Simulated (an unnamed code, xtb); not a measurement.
Bond length: GFN2-xTB against PBE0 for 6 species with F–Si bonds (Å; each level at its own relaxed geometries; xtb for GFN2-xTB; the unnamed code for the rest; where no basis is named, def2-TZVP; DFT functionals carry a dispersion term only where D3 is named).

| species | quantity | GFN2-xTB |
|---|---|---|
| C2H2F2Si (SMILES FC1=C[Si@@H]1F), singlet | mean F–Si bond | 1.608 |
| C2H8F2Si2, C[Si](C)(F)[SiH2]F (Cs), singlet | mean F–Si bond | 1.627 |
| CH6F2Si2 (SMILES F[SiH2][C@H](F)[SiH3]), singlet | mean F–Si bond | 1.609 |
| CH7FSi2, F[SiH2]C[SiH3] (Cs), singlet | mean F–Si bond | 1.616 |
| F2H4Si3, F[Si]1(F)[SiH2][SiH2]1 (C2v), singlet | mean F–Si bond | 1.620 |
| CH2F2Si, C=[Si](F)F (C2v), singlet | mean F–Si bond | 1.591 |

Question: In which direction, and by how much, should these GFN2-xTB values differ from PBE0?

Answer: Over these rows GFN2-xTB lies above PBE0 in 6 and below it in 0. Mean signed difference +0.016 Å (median +0.014), mean absolute 0.016 Å. Range: +0.010 (CH6F2Si2 (SMILES F[SiH2][C@H](F)[SiH3]), singlet) to +0.029 (F2H4Si3, F[Si]1(F)[SiH2][SiH2]1 (C2v), singlet); nearest: CH6F2Si2 (SMILES F[SiH2][C@H](F)[SiH3]), singlet.

| species | quantity | GFN2-xTB | PBE | PBE0 | GFN2-xTB − PBE0 |
|---|---|---|---|---|---|
| C2H2F2Si (SMILES FC1=C[Si@@H]1F), singlet | mean F–Si bond | 1.608 | 1.612 | 1.592 | +0.016 |
| C2H8F2Si2, C[Si](C)(F)[SiH2]F (Cs), singlet | mean F–Si bond | 1.627 | 1.635 | 1.614 | +0.012 |
| CH6F2Si2 (SMILES F[SiH2][C@H](F)[SiH3]), singlet | mean F–Si bond | 1.609 | 1.619 | 1.600 | +0.010 |
| CH7FSi2, F[SiH2]C[SiH3] (Cs), singlet | mean F–Si bond | 1.616 | 1.623 | 1.604 | +0.012 |
| F2H4Si3, F[Si]1(F)[SiH2][SiH2]1 (C2v), singlet | mean F–Si bond | 1.620 | 1.611 | 1.591 | +0.029 |
| CH2F2Si, C=[Si](F)F (C2v), singlet | mean F–Si bond | 1.591 | 1.595 | 1.574 | +0.016 |

PBE0 is itself an approximate functional, so these are differences between two approximations. How the rows were picked: each rests on the lowest structure that PBE0 found for a species, here main-group singlets alone whose bonds of this kind lie within 0.06 Å of each other, and only if it has the bonds drawn (isomer and cluster sets apart). 36 such values of this class stand on points that pass the checks (modes over 15 cm⁻¹, clear bonding, no singlet with degenerate open orbitals and, where defined, T1 under 0.022 for singlets or 0.03 for open shells and <S²> within 0.1 of the pure value); species with a large T1 in CCSD(T) are not taken. For 13 of them GFN2-xTB reaches like points (same bonds, angles within 12°, torsions within 30°, angle sums at three-coordinate atoms within 8°) that pass too; the other 23 are left out, so the spread may be understated. These 6, one a species, are a random draw from those not tabulated elsewhere. Differences are taken before rounding.
